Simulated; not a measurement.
C4H3F3 can be A, `FC1=CCC1(F)F`, or B, `F/C=C\C=C(F)F`.

Gas-phase electronic energies from the program, PBE0-D4/def2-TZVP geometries. CCSD(T)/CBS adds triple-zeta CCSD(T) − MP2 to the extrapolated MP2 energy (def2 sets, frozen cores). DFT in def2-TZVPP. B3LYP here is the variant with VWN-RPA as its local correlation; programs differ in this. Each species was taken in one conformer, which may not be the lowest.

A:

```xyz
10

F    -1.584    1.625   -0.809
C    -0.635    0.832   -0.372
C     0.656    0.980   -0.100
C     0.823   -0.472    0.323
C    -0.682   -0.620   -0.001
F    -0.980   -1.483   -0.996
F    -1.472   -0.947    1.043
H     1.349    1.806   -0.150
H     1.466   -1.083   -0.314
H     1.058   -0.637    1.376
```

B:

Z-matrix (Å, degrees):
```
C
C 1 1.327
F 1 1.338 2 122.0
H 1 1.082 2 125.3 3 180.0
C 2 1.442 1 124.3 3 -0.0
H 2 1.083 1 116.6 3 180.0
C 5 1.325 2 123.1 1 180.0
H 5 1.081 2 120.0 1 -0.0
F 7 1.314 5 125.2 2 -0.0
F 7 1.311 5 124.7 2 -180.0
```

Question: Which is lower in electronic energy at CCSD(T)/CBS, and by how much? (An estimate is asked.)

Answer: the program gave: B, by 4.2 kcal/mol.

Question: Give E(B) − E(A) in kcal/mol with PBE0-D4, B3LYP-D4, CCSD(T)/def2-SVP, HF/def2-TZVPP, B3LYP, ωB97M-V, MP2/def2-TZVPP. (Best estimate.)

Answer: The calculation gave: PBE0-D4 -4.1, B3LYP-D4 -9.8, CCSD(T)/def2-SVP -6.2, HF/def2-TZVPP -6.7, B3LYP -10.4, ωB97M-V -4.0, MP2/def2-TZVPP -3.6. None reverses the order clearly.

Question: Does the order hold for the free energy at 298.15 K (harmonic terms from PBE0-D4)? (Best estimate.)

Answer: Computed: Yes: G(B) − G(A) = -5.6 kcal/mol, for one conformer each.

Largest T1 diagnostic: 0.013.

Leaving LDA and LC-ωPBE aside and taking each functional with its dispersion term where it has one, the values, not all of them listed here, spread over 10.4 kcal/mol, from BLYP-D4 to PBE-QIDH. LDA lies +2.9 kcal/mol from PBE without D4. At CCSD(T), def2-SVP lies −2.1 kcal/mol from the extrapolated value and def2-TZVPP −0.5 kcal/mol.

Wall-clock times of runs on species here (10 atoms): BLYP-D4/def2-TZVPP single point (2 runs), 2.2 to 2.8 s each; B3LYP-D4/def2-TZVPP single point (2 runs), 4.8 to 4.9 s each; B97M-V/def2-TZVPP single point (2 runs), 9.5 to 10 s each; wB97M-V/def2-TZVPP single point (2 runs), 12 to 17 s each; PBE0-D4/def2-TZVP relaxation (2 runs), 24 to 25 s each; CCSD(T)/def2-TZVPP single point (2 runs), 5.6 to 6.3 min each. They ran on 4 threads of Arm Neoverse V1. The hosts were shared, and the program was a development build.
